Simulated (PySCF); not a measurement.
## A survey of ¹⁵N NMR shifts

- geometry from GFN2-xTB
- PBE0/pcSseg-1 with gauge-including orbitals
- run in PySCF 2.14
- no solvent model, relativity neglected, single conformer, rapidly exchanging positions averaged

Shieldings were converted by a linear fit to measured shifts: ¹⁵N: δ = -148.07 − 0.921σ (rms 6.3 ppm, 71 shifts vs CH3NO2, solution or neat liquid). A few per cent of atoms miss by over 2 rms, more outside the fitted compound classes.

Task: Give the ¹⁵N shifts of `CN(C)[SiH2]C[SiH2]C[SiH3]`.

Result: 
| compound | environment | δ (ppm) |
| --- | --- | --- |
| CN(C)[SiH2]C[SiH2]C[SiH3] | nitrogen bonded to 2 C, Si | -375.2 |

Task: Match the shifts -119.5, -275.0, -344.7, -374.2 ppm to `CC(C)([SiH3])CN[SiH2][SiH3]`, `CC(C)(C)N[SiH2][SiH2][SiH3]`, `O=C1CCCCN1`, `COCCCC#N`.

Result: -119.5: COCCCC#N (nitrile nitrogen); -275.0: O=C1CCCCN1 (amide-type nitrogen); -344.7: CC(C)(C)N[SiH2][SiH2][SiH3] (nitrogen bonded to C, Si, H); -374.2: CC(C)([SiH3])CN[SiH2][SiH3] (nitrogen bonded to C, Si, H).

Cost: 5 timed runs behind this (PBE0/pcSseg-1 NMR shielding; inputs of 16 to 25 atoms) took 15 s to 3.3 min of wall time each (median 2 min), on one thread of various Arm Neoverse and Intel Xeon processors (where recorded). Some hosts were shared, so the times are rough.
